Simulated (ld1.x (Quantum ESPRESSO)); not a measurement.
# strontium: PAW pseudisation with PBEsol, scalar-relativistic reference atom.

- Element: strontium
- Generator: ld1.x (Quantum ESPRESSO) 7.5
- Type: PAW
- Functional: PBEsol
- Relativity: scalar-relativistic
- Frozen core: [Ar] 3d10
- Valence charge: 10
- Reference configuration: 4s2 4p6 4d0 5s0 5p0 (charge +2)
- Partial waves: 4s (bound): rcut 2.05, rcutus 2.65 bohr; 5s (bound, empty): rcut 2.05, rcutus 2.65 bohr; 4p (bound): rcut 2.00, rcutus 2.20 bohr; 5p (bound, empty): rcut 2.00, rcutus 2.20 bohr; 4d (bound, empty): rcut 3.00, rcutus 3.50 bohr; 4d channel at 1.45 Ry: rcut 3.00, rcutus 3.50 bohr
- Local potential: all-electron potential smoothed inside 2.90 bohr (lloc = -1)
- Core correction: Bessel-smoothed model core, default radius (core density twice the valence density)
- Augmentation charge: PSQ, inside the norm-conserving radii

**Question.** Does the generator finish with these settings?

**Answer.** Yes, a potential is produced and its reference levels are reproduced.

**Question.** Is the overlap operator S = 1 + Σ q|β⟩⟨β| positive definite (Bessel basis up to 400 Ry)?

**Answer.** No: its lowest eigenvalue is -5.665, in the s channel, so the generalised eigenproblem breaks down once the basis is large enough.

Test run stopped at test 1 of 7 (negative rho).

The ghost test of this file was not conclusive. Its overlap operator is not positive definite in a basis up to 400 Ry (lowest eigenvalue s -5.67), so the file is unfit for use: the generalised eigenproblem breaks down once the basis is large enough, and its test numbers describe a broken file.

Time and hardware: the run behind this took 1.1 s of wall time on one thread (processor not recorded).
